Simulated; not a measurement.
Q: Charge is removed step by step from the 5d5/2 level of neutral bismuth, starting from [Xe] 4f14 5d(3/2: 4, 5/2: 6) 6s2 6p3. Method: Dirac Kohn-Sham, PBE, spin-unpolarised, spherical densities, finite nucleus; open shells fill j = l - 1/2 first; Fermi nuclear charge, rms radius 5.5211 fm; computed with a radial shooting solver on a logarithmic mesh with Libxc functionals. At the starting occupation the eigenvalue is -25.000 eV. Estimate the energy to remove one whole electron from this level, the eigenvalue at the end, and how far E(n) bends from a straight line.

A: Delta-SCF 31.196 eV; final eigenvalue -37.705 eV; the deviation from the straight line is -1.591 eV at 0.5 electron removed, the largest on the grid computed. Slater's transition state (half an electron removed) gives 31.119 eV. Integrating minus the eigenvalue over the occupation (Janak's theorem) gives 31.196 eV. The mean slope of the eigenvalue, de/dn, is 12.7 eV per electron.

Timing: 9 timed runs behind this took 0.22 s of wall time each, on one thread of Arm Neoverse N1. The hosts were shared with other jobs, which can slow a run.
